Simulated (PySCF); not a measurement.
Choosing a molecule for a target property.

Species are written as SMILES; each is one conformer at its optimised geometry, gas phase (atoms past krypton carry core potentials, spin–orbit coupling is left out); the electronic structure was computed with PySCF and density fitting.

Dipoles, sizes and rotational constants follow the conformer. The torsions of the flexible species, by atom-mapped SMILES:
- `[CH3:1][C:2]#[C:3][P:4]([CH3:5])[CH:6]([CH3:7])[CH3:8]`: C3–P4–C6–C7 171°
- `[CH3:1][NH:2][BH:3][CH:4]([CH3:5])[CH3:6]`: C1–N2–B3–C4 180°, N2–B3–C4–C5 1°
- `[BH3-:1][N@@H+:2]([CH3:3])[CH:4]1[CH2:5][CH2:6]1`: B1–N2–C4–C5 157°
- `[CH3:1][CH2:2][SiH2:3][CH2:4][CH3:5]`: C1–C2–Si3–C4 180°, C2–Si3–C4–C5 180°
- `[CH3:1][B:2]([PH2:3])[AsH2:4]`: H–P3–B2–C1 147°, H–P3–B2–C1 45°, H–As4–B2–C1 51°, H–As4–B2–C1 147°

(1) Wanted: HOMO–LUMO gap between 8 eV and 10 eV (CAM-B3LYP/def2-SVPD) and smallest rotational constant above 1.5 GHz (PBE0-D3(BJ)/def2-SVP), at PBE0-D3(BJ)/def2-SVP geometries. Which candidate meets both?
A. `[BH3-][N@@H+](C)C1CC1`
B. `C#Cc1cncs1`
C. `CC(P(C)C#CC)C`
D. `CC[SiH2]CC`
E. `CNBC(C)C`

(2) Wanted: electronic spatial extent ⟨r²⟩ about the centre of nuclear charge between 840 bohr² and 900 bohr² (CAM-B3LYP/def2-SVPD) and lowest singlet excitation above 5.1 eV (TDDFT CAM-B3LYP/def2-SVPD), at PBE0-D3(BJ)/def2-SVP geometries. Which candidate meets both?
A. `CC[SiH2]CC`
B. `C#Cc1cncs1`
C. `CNBC(C)C`
D. `B(C)(P)[AsH2]`
E. `CC#CP(C)C(C)C`
F. `[BH3-][N@@H+](C)C1CC1`

(3) Wanted: lowest triplet excitation (Tamm–Dancoff) between 4 eV and 5 eV (TDA CAM-B3LYP/def2-SVPD) and static isotropic polarisability above 100 au (CAM-B3LYP/def2-SVPD), at PBE0-D3(BJ)/def2-SVP geometries. Which candidate meets both?
A. `CC#CP(C)C(C)C`
B. `CNBC(C)C`
C. `[O+]#[C-]->[Ag+](<-[C-]#[O+])<-[C-]#[O+]`
D. `CC[SiH2]CC`
E. `CB(P)[AsH2]`

Answers

(1) A. Computed values:
```
              species  HOMO–LUMO gap  smallest rotational constant
           C#Cc1cncs1        7.68 eV                     1.360 GHz
        CC(P(C)C#CC)C        8.64 eV                     0.761 GHz
[BH3-][N@@H+](C)C1CC1        9.96 eV                     2.044 GHz
             CNBC(C)C       10.16 eV                     1.523 GHz
           CC[SiH2]CC       10.75 eV                     1.417 GHz
```

(2) C. Computed values:
| species | electronic spatial extent ⟨r²⟩ about the centre of nuclear charge | lowest singlet excitation |
| --- | --- | --- |
| [BH3-][N@@H+](C)C1CC1 | 682 bohr² | 7.18 eV |
| C#Cc1cncs1 | 822 bohr² | 4.94 eV |
| B(C)(P)[AsH2] | 848 bohr² | 4.58 eV |
| CNBC(C)C | 863 bohr² | 7.06 eV |
| CC[SiH2]CC | 917 bohr² | 7.72 eV |
| CC#CP(C)C(C)C | 1616 bohr² | 5.27 eV |

(3) A. Computed values:
```
                                 species  lowest triplet excitation (Tamm–Dancoff)  static isotropic polarisability
                             CB(P)[AsH2]                                   3.77 eV                          89.5 au
                           CC#CP(C)C(C)C                                   4.71 eV                         114.3 au
[O+]#[C-]->[Ag+](<-[C-]#[O+])<-[C-]#[O+]                                   5.67 eV                          54.2 au
                                CNBC(C)C                                   5.94 eV                          74.3 au
                              CC[SiH2]CC                                   7.53 eV                          78.6 au
```

Wall-clock times: PBE0-D3(BJ)/def2-SVP geometry optimisation (5 runs, 10 to 21 atoms), 32 to 85 s each; TDDFT CAM-B3LYP/def2-SVPD (7 runs, 7 to 21 atoms), 67 s to 4.9 min each. They ran on one thread of AMD EPYC 7R13 (where recorded). Each time covers all that its run computed. Some hosts were shared with other jobs, which can slow a run.
